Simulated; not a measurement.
Reactions of CH5ClGeS (`[CH3][GeH]([SH])[Cl]`).

Gas-phase electronic energies from the program, PBE0-D4/def2-TZVP geometries. CCSD(T)/CBS adds triple-zeta CCSD(T) − MP2 to the extrapolated MP2 energy (def2 sets, frozen cores). This one scheme is used for every species, atoms too. Functionals use def2-TZVPP. Open shells (•) are unrestricted, without spin–orbit coupling. Spin–orbit coupling would lower the free atoms: a little for C, Cl, S; clearly for Ge. For Ge outer-core shells are correlated without core-valence functions, so the limit isn't a true one: a few kJ/mol of doubt a bond, and 10 to 20 or more in all where bonds break to atoms. Scalar relativity is left out up to krypton. Each species was taken in one conformer, which may not be the lowest.

```tsv
reaction	CCSD(T)/CBS(def2) (kJ/mol)
`[CH3][GeH]([SH])[Cl]` + H₂ → `[CH3][GeH2][SH]` + HCl	65
`[CH3][GeH]([SH])[Cl]` → `[CH3][GeH][Cl]`• + `[SH]`•	357
`[CH3][GeH]([SH])[Cl]` → `[CH3]`• + `[SH][GeH][Cl]`•	357
`[CH3][GeH]([SH])[Cl]` → C• + Cl• + Ge• + 5 H• + S•	?
`[CH3][GeH]([SH])[Cl]` → `CCl` + `[SH][GeH]`	243
`[CH3][GeH]([SH])[Cl]` + H₂ → `[SH][GeH2][Cl]` + CH₄	-22
`[CH3][GeH]([SH])[Cl]` + HCl → `[SH][GeH]([Cl])[Cl]` + CH₄	?
`[CH3][GeH]([SH])[Cl]` + H–F → `[CH3][GeH]([F])[Cl]` + H₂S	?
`[CH3][GeH]([SH])[Cl]` → `[Cl][GeH]` + CH₃SH	220
```

Problem. Fill in the missing values. (Estimate.)

Solution. The calculation gave: `[CH3][GeH]([SH])[Cl]` → C• + Cl• + Ge• + 5 H• + S•: +2906.7 kJ/mol; `[CH3][GeH]([SH])[Cl]` + HCl → `[SH][GeH]([Cl])[Cl]` + CH₄: -72.5 kJ/mol; `[CH3][GeH]([SH])[Cl]` + H–F → `[CH3][GeH]([F])[Cl]` + H₂S: -12.6 kJ/mol.

Largest T1 diagnostic: 0.015, for `[SH][GeH]`.

Wall-clock times of runs on species here (2 to 9 atoms): PBE0-D4/def2-TZVPP single point (18 runs), 0.05 to 8.5 s each on 2 to 4 threads; PBE0-D4/def2-TZVP vibrational analysis (18 runs), 0.15 to 97 s each on 2 to 4 threads, plus one NVIDIA H100 GPU for 2 of the runs. They ran on various AMD EPYC, Arm Neoverse and Intel Xeon processors (where recorded). Some hosts and some GPUs were shared, so the times are rough. The program was a development build.
